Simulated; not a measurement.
Lr1.7+, 101.3 electrons, occupied as [Rn] 5f14 7s1.3 (fractional occupations, a model configuration).

All-electron calculation, Dirac Kohn-Sham, PBE, spin-unpolarised, spherical densities, finite nucleus; Fermi nuclear charge, rms radius 5.95 fm (estimated from 0.836 A^(1/3) + 0.57 fm). Program: a radial shooting solver on a logarithmic mesh with Libxc functionals.

Energy parts (eV):
| part | energy |
|---|---|
| total | -1026575.79 |
| kinetic | 1351041.31 |
| electron-nucleus | -2736412.83 |
| Hartree | 374960.65 |
| exchange-correlation | -16164.91 |

Orbitals (lengths in bohr, moments of r in powers of bohr; r(max) is where P^2 peaks; r(90%) holds 90 % of the orbital's charge):
orbital  occ.  eigenvalue (eV)  r(90%)      <r>    r(max)       <r^4>
1s1/2       2        -153264.9  0.0215  0.01143  0.006496   1.047e-07
2s1/2       2        -29951.89  0.0752  0.04704   0.04045  0.00001331
2p1/2       2        -29054.38  0.0643  0.03733   0.02771   7.271e-06
2p3/2       4        -22224.31  0.0801  0.04918   0.03820  0.00001720
3s1/2       2        -7831.378   0.183   0.1234    0.1151   0.0004737
3p1/2       2        -7406.931   0.175   0.1149    0.1056   0.0003909
3p3/2       4        -5787.531   0.204   0.1361    0.1261   0.0007287
3d3/2       4        -5121.054   0.181   0.1165   0.09607   0.0004474
3d5/2       6        -4817.531   0.189   0.1225    0.1013   0.0005293
4s1/2       2        -2129.888   0.381   0.2656    0.2550    0.009119
4p1/2       2        -1929.209   0.380   0.2620    0.2498    0.008986
4p3/2       4        -1483.819   0.435   0.3018    0.2882     0.01552
4d3/2       4        -1168.274   0.435   0.2947    0.2746     0.01527
4d5/2       6        -1090.665   0.451   0.3059    0.2850     0.01757
4f5/2       6        -674.9040   0.440   0.2873    0.2364     0.01575
4f7/2       8        -652.9693   0.447   0.2926    0.2409     0.01682
5s1/2       2        -508.1746   0.756   0.5361    0.5157      0.1443
5p1/2       2        -423.4173   0.781   0.5500    0.5244      0.1641
5p3/2       4        -305.1675   0.899   0.6330    0.5998      0.2880
5d3/2       4        -181.3582   0.996   0.6869    0.6308      0.4301
5d5/2       6        -164.0537    1.04   0.7147    0.6540      0.5060
5f5/2       6         -26.7752    1.54   0.9733    0.7559       2.747
5f7/2       8         -24.1170    1.60    1.007    0.7724       3.271
6s1/2       2         -83.9483    1.67    1.176     1.074       3.445
6p1/2       2         -58.0549    1.87    1.300     1.157       5.405
6p3/2       4         -39.5241    2.29    1.576     1.378       11.93
7s1/2     1.3         -16.1218    4.38    3.050     2.703       158.0

The highest occupied level is 7s1/2 at -16.122 eV. The density falls to 0.001 e/bohr^3 at r = 4.21 bohr. The electron density at the nucleus is 1.574e+07 e/bohr^3.

Time and hardware: the run behind this needed 0.19 s (wall time) on one thread (processor not recorded).
